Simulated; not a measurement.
Values are calculated unless marked as measured or tabulated.
Ba, 56 electrons, occupied as [Xe] 6s2.

Code: a radial shooting solver on a logarithmic mesh with Libxc functionals. Model: Dirac Kohn-Sham, exchange-only LDA, spin-unpolarised, spherical densities, point nucleus.

Energy parts (hartree):
part                   energy
total              -8127.6844
kinetic             8678.9594
electron-nucleus  -19782.3570
Hartree             3162.1349
exchange            -186.4217

Orbitals (lengths in bohr, moments of r in powers of bohr; r(max) is where P^2 peaks):
| orbital | occ. | eigenvalue (hartree) | <1/r> | <r^4> | <r> | r(max) |
|---|---|---|---|---|---|---|
| 1s1/2 | 2 | -1366.618 | 60.65 | 2.080e-06 | 0.02560 | 0.01644 |
| 2s1/2 | 2 | -215.8978 | 14.24 | 0.0003467 | 0.1094 | 0.09311 |
| 2p1/2 | 2 | -203.4543 | 14.23 | 0.0002192 | 0.09197 | 0.07108 |
| 2p3/2 | 4 | -189.4448 | 12.99 | 0.0002689 | 0.09796 | 0.07616 |
| 3s1/2 | 2 | -45.50349 | 5.112 | 0.01447 | 0.2921 | 0.2669 |
| 3p1/2 | 2 | -40.27167 | 5.028 | 0.01357 | 0.2818 | 0.2533 |
| 3p3/2 | 4 | -37.56565 | 4.719 | 0.01587 | 0.2938 | 0.2645 |
| 3d3/2 | 4 | -28.35321 | 4.583 | 0.01242 | 0.2646 | 0.2131 |
| 3d5/2 | 6 | -27.77577 | 4.504 | 0.01304 | 0.2683 | 0.2163 |
| 4s1/2 | 2 | -8.87024 | 2.105 | 0.3858 | 0.6744 | 0.6254 |
| 4p1/2 | 2 | -6.96889 | 2.000 | 0.4615 | 0.6973 | 0.6372 |
| 4p3/2 | 4 | -6.40055 | 1.897 | 0.5389 | 0.7250 | 0.6618 |
| 4d3/2 | 4 | -3.29126 | 1.670 | 0.8953 | 0.7959 | 0.6912 |
| 4d5/2 | 6 | -3.19486 | 1.645 | 0.9419 | 0.8061 | 0.6994 |
| 5s1/2 | 2 | -1.19474 | 0.8097 | 13.64 | 1.639 | 1.469 |
| 5p1/2 | 2 | -0.70069 | 0.7040 | 24.72 | 1.869 | 1.623 |
| 5p3/2 | 4 | -0.62361 | 0.6674 | 30.04 | 1.959 | 1.695 |
| 6s1/2 | 2 | -0.09483 | 0.2584 | 1173 | 4.881 | 4.127 |
| 5d3/2 | 0 | -0.04731 | 0.3650 | 652.2 | 3.693 | 2.534 |
| 5d5/2 | 0 | -0.04319 | 0.3550 | 740.7 | 3.801 | 2.589 |
| 6p1/2 | 0 | -0.02877 | 0.1858 | 4908 | 6.761 | 5.489 |
| 6p3/2 | 0 | -0.02446 | 0.1759 | 6152 | 7.134 | 5.778 |

The highest occupied level is 6s1/2 at -2.580 eV. Summed over all electrons, <r^2> = 99.45 bohr^2, which gives a Langevin (diamagnetic) susceptibility term of -78.8 x 10^-6 cm^3/mol. For comparison, the ionisation energy in NIST's Atomic Spectra Database is 5.212 eV (measured). In exact Kohn-Sham theory the highest level is minus the ionisation energy, but local and semilocal functionals leave it too shallow, through self-interaction and a potential that decays too fast; potentials with the right tail come closer.

Run time: the run behind this needed 0.19 s (wall time) on one thread (processor not recorded).
